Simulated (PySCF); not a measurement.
**Telling isomers of C₈H₈O apart by NMR**

Level of theory: geometry: GFN2-xTB, GIAO PBE0/pcSseg-1 shieldings, in PySCF (isolated molecule, one conformer, one averaged value for each set of equivalent atoms, relativity neglected).

Scale: $^{1}$H (31.72 ppm) and $^{13}$C (186.93 ppm) vs TMS (reference shieldings calculated alike). Where no couplings were computed, multiplicities follow the n + 1 count of equivalent neighbours, and m marks all less simple cases (inequivalent or close neighbours, rings, F or P nearby). Shifts are as computed. Against solution values, carbons near 30 ppm lie about +3 ppm off and those near 130 ppm about +5 ppm. Of 1211 compounds with measured shifts, 218 miss one by over three times the rms of a fit or turn the order of signals round; such compounds aren't used in these exercises. OH and NH positions are gas-phase values without hydrogen bonding to other molecules.

(1) Tabulate the signals of `Cc1cccccc1=O`, `C=Cc1ccccc1O` and their relative energies.

(2) What is the quickest way to tell Cc1cccccc1=O from C=Cc1ccccc1O?

Answers

(1) 
```tsv
SMILES	carbon types	δC	δH	E rel. (kcal/mol)
Cc1cccccc1=O	2×C 5×CH 1×CH3	187.6, 165.7, 150.4, 141.0, 140.0, 139.1, 138.4, 28.8	7.56 (d, 1H), 7.34 (m, 1H), 7.33 (m, 1H), 7.16 (m, 1H), 7.10 (m, 1H), 2.33 (s, 3H)	7.9
C=Cc1ccccc1O	2×C 5×CH 1×CH2	160.1, 136.9, 134.3, 129.7, 128.1, 125.4, 118.7, 116.5	8.02 (d, 1H), 7.53 (m, 1H), 7.34 (m, 1H), 7.15 (m, 1H), 6.70 (d, 1H), 6.09 (m, 1H), 5.60 (m, 1H), 4.34 (br s, 1H)	0.0
```

Energies are electronic energies at PBE0/pcSseg-1 on these geometries, without zero-point or thermal terms, each for the one conformer computed, which needn't be the lowest.

(2) Both give the same number of carbon signals, but DEPT or the intensities differ. The first has a methyl carbon on an unsaturated ring (CH3) at 28.8 ppm, the second a terminal =CH2 carbon at 116.5 ppm. Their most deshielded carbons lie at 187.6 and 160.1 ppm. In the proton spectra the most deshielded non-exchanging signals are 7.56 (d, 1H) and 8.02 (d, 1H).

Cost: of two timed runs behind this (PBE0/pcSseg-1 NMR shielding; inputs of 17 atoms), the shorter needed 28 s of wall time and the longer 32 s, on one thread (processor not recorded).
